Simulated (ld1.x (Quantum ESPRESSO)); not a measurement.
**manganese (Mn): RRKJ pseudisation with BP86, scalar-relativistic reference atom.**

* Element: manganese
* Generator: ld1.x (Quantum ESPRESSO) 7.5
* Type: norm-conserving RRKJ (Kleinman–Bylander form)
* Functional: BP86
* Relativity: scalar-relativistic
* Frozen core: [Ne] 3s2
* Valence charge: 13
* Reference configuration: 3p6 3d5 4s1 4p1
* Partial waves: 3p (bound): rc 0.75 bohr; 3d (bound): rc 1.00 bohr; 4f channel at 0.3 Ry: rc 1.00 bohr; 4s (bound): rc 1.00 bohr
* Local potential: the s channel
* Core correction: none

Occupied shells without a wave of their own: 4p. They enter only through the test configuration that unscreens the potential.

All-electron outer shells of the reference configuration (BP86, scalar-relativistic, ld1.x):

```csv
shell,level (eV),outermost node (bohr),outermost maximum (bohr)
2p,-632.09,–,0.19
3s,-87.59,0.34,0.74
3p,-56.32,0.31,0.75
3d,-8.47,–,0.76
4s,-6.26,1.05,2.44
4p,-2.25,1.16,3.30
```

**Question.** Is a potential produced?

**Answer.** No. ld1.x (Quantum ESPRESSO) 7.5 stopped with "run_pseudo: Errors in PS-KS equation": the pseudo-atom solver did not find the valence states with the expected number of nodes, which is the usual sign of a ghost state. The 4s radius of 1.00 bohr lies inside the outermost node of the all-electron wave at 1.05 bohr. Before that it printed "Warning: n=2, l=1 expected 0 nodes, found 2".

Run time: the run behind this lasted 1.8 s of wall time on one thread (processor not recorded).
